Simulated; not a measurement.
Calculated with an electronic-structure code (gas phase, PBE0-D4/def2-TZVP geometries, no zero-point term in ΔE). CBS: MP2 limit from def2 TZ/QZ plus the TZ coupled-cluster correction, frozen cores. Functionals use def2-TZVPP. B3LYP here is the variant with VWN-RPA as its local correlation; programs differ in this. HSE06 is defined as in plane-wave codes. For Se outer-core shells are correlated without core-valence functions, which leaves a few kJ/mol of doubt a bond. Scalar relativity is left out up to krypton. Each species was taken in one conformer, which may not be the lowest.

Reaction (formal exchange of groups at the Se–Si bond): `CO[SiH](F)[SeH]` + `C1CO1` → `[SeH]C1CO1` + `CO[SiH2]F`

`CO[SiH](F)[SeH]`:

Cartesian coordinates in Å:
```
C -0.051 0.759 1.362
O -0.450 0.800 0.008
Si 0.231 -0.017 -1.215
F -0.678 0.323 -2.470
Se 0.315 -2.248 -0.837
H 0.914 1.254 1.503
H -0.804 1.287 1.948
H 0.024 -0.271 1.723
H 1.617 0.409 -1.506
H -1.119 -2.298 -0.516
```

`C1CO1`:

Z-matrix (Å, degrees):
```
C
O 1 1.416
C 1 1.458 2 59.0
H 1 1.087 2 115.3 3 110.5
H 1 1.087 2 115.3 3 -110.5
H 3 1.087 1 119.5 2 -103.5
H 3 1.087 1 119.5 2 103.5
```

`[SeH]C1CO1`:

```xyz
8

Se   -1.408    1.392   -0.071
C    -0.436   -0.287   -0.033
C     1.004   -0.331   -0.260
O     0.070   -0.674   -1.280
H    -1.423    1.531    1.392
H    -0.926   -1.070    0.538
H     1.583   -1.165    0.128
H     1.536    0.603   -0.415
```

`CO[SiH2]F`:

Z-matrix (Å, degrees):
```
C
O 1 1.412
H 1 1.094 2 110.6
H 1 1.091 2 108.3 3 119.2
H 1 1.096 2 111.7 3 -121.3
Si 2 1.623 1 125.2 3 82.5
F 6 1.598 2 111.1 1 -70.1
H 6 1.474 2 106.8 1 172.1
H 6 1.483 2 110.6 1 47.2
```

```
             level  ΔE (kJ/mol)  difference from CCSD(T)/CBS
       LDA (SPW92)        107.6                         -2.8
            PBE-D4        107.4                         -3.0
         revPBE-D4        105.4                         -5.0
           BLYP-D4        101.5                         -8.9
         r2SCAN-D4        112.2                          1.8
            B97M-V        111.0                          0.6
           PBE0-D4        112.4                          2.0
          B3LYP-D4        106.6                         -3.8
        r2SCANh-D4        113.6                          3.2
        r2SCAN0-D4        115.5                          5.1
          HSE06-D4        112.4                          2.0
          BHLYP-D4        112.1                          1.7
      CAM-B3LYP-D4        106.4                         -4.0
           ωB97X-V        106.7                         -3.7
           ωB97M-V        109.0                         -1.4
            B2PLYP        104.6                         -5.8
          PBE-QIDH        111.4                          1.0
              BLYP         98.6                        -11.8
            r2SCAN        111.7                          1.3
             B3LYP        103.8                         -6.6
           r2SCANh        113.0                          2.6
           r2SCAN0        114.8                          4.4
             HSE06        110.7                          0.3
             BHLYP        108.4                         -2.0
         CAM-B3LYP        104.4                         -6.0
           LC-ωPBE        110.0                         -0.4
RPA@PBE/def2-TZVPP         95.8                        -14.6
      MP2/def2-SVP        103.6                         -6.8
  CCSD(T)/def2-SVP        100.8                         -9.6
     HF/def2-TZVPP        109.5                         -0.9
    MP2/def2-TZVPP        105.3                         -5.1
SCS-MP2/def2-TZVPP        101.3                         -9.1
   CCSD/def2-TZVPP        104.9                         -5.5
CCSD(T)/def2-TZVPP        103.7                         -6.7
     HF/def2-QZVPP        109.5                         -0.9
    MP2/def2-QZVPP        109.2                         -1.2
SCS-MP2/def2-QZVPP        104.9                         -5.5
      HF/CBS(def2)        109.5                         -0.9
     MP2/CBS(def2)        112.0                          1.6
    CCSD/CBS(def2)        111.6                          1.2
       CCSD(T)/CBS        110.4                            0
```

Q: What do rigid-rotor, harmonic-oscillator terms from PBE0-D4/def2-TZVP frequencies (298.15 K, 1 bar) make of the CCSD(T)/CBS value? (Best estimate.)

A: the program gave: ΔZPE = -6.5 kJ/mol, ΔH = +103.0 kJ/mol, ΔS = 7 J/(mol·K), ΔG = +100.9 kJ/mol.

Largest T1 diagnostic among the species: 0.011.

Leaving LDA and LC-ωPBE aside and taking each functional with its dispersion term where it has one, the values spread over 14.0 kJ/mol, from BLYP-D4 to r2SCAN0-D4. From r2SCAN to r2SCAN0 (25 % exact exchange), in def2-TZVPP and without D4, ΔE moves by +3.1 kJ/mol.

CCSD(T)/CBS has its own doubt, a few kJ/mol and more with outer-core shells, so smaller differences from it don't rank the levels.

Wall-clock times of runs on species here (7 to 10 atoms): revPBE-D4/def2-TZVPP single point (4 runs), 0.8 to 8.5 s each; PBE0-D4/def2-TZVPP single point (4 runs), 1.4 to 3.1 s each; r2SCAN-D4/def2-TZVPP single point (4 runs), 1.4 to 6 s each; CCSD(T)/def2-SVP single point (4 runs), 0.55 to 6 s each; wB97M-V/def2-TZVPP single point (4 runs), 3.7 to 13 s each; PBE0-D4/def2-TZVP vibrational analysis (4 runs), 15 s to 2.1 min each. They ran on 2 to 4 threads of AMD EPYC 9R45 or Intel Xeon Platinum 8488C (where recorded). Some hosts were shared, so the times are rough. The program was a development build.
